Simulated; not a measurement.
Os II, configuration [Kr] 4d10 4f14 5s2 5p5.75 5d6 6s1.25 (fractional occupations, a model configuration).

All-electron calculation, scalar-relativistic Kohn-Sham, exchange-only PBE, spin-unpolarised, spherical densities, point nucleus. Program: a radial shooting solver on a logarithmic mesh with Libxc functionals.

Energy parts (hartree):
| part | energy |
|---|---|
| total | -17248.5549 |
| kinetic | 19127.2507 |
| electron-nucleus | -42735.7401 |
| Hartree | 6693.2156 |
| exchange | -333.2811 |

Orbitals (lengths in bohr, moments of r in powers of bohr):
| orbital | occ. | eigenvalue (hartree) | <r^2> |
|---|---|---|---|
| 1s | 2 | -2715.452 | 0.0004332 |
| 2s | 2 | -473.1761 | 0.006639 |
| 2p | 6 | -412.0111 | 0.005532 |
| 3s | 2 | -110.3443 | 0.04298 |
| 3p | 6 | -92.38935 | 0.04388 |
| 3d | 10 | -72.34816 | 0.03637 |
| 4s | 2 | -23.52218 | 0.2104 |
| 4p | 6 | -17.63452 | 0.2400 |
| 4d | 10 | -10.33018 | 0.2768 |
| 4f | 14 | -2.21393 | 0.3817 |
| 5s | 2 | -3.66565 | 1.133 |
| 5p | 5.75 | -2.16527 | 1.541 |
| 5d | 6 | -0.50890 | 3.618 |
| 6s | 1.25 | -0.46670 | 8.885 |

The highest occupied level is 6s at -12.699 eV. The density falls to 0.001 e/bohr^3 at r = 4.24 bohr.

Run time: the calculation behind this took 0.18 s (wall time) on one thread (processor not recorded).
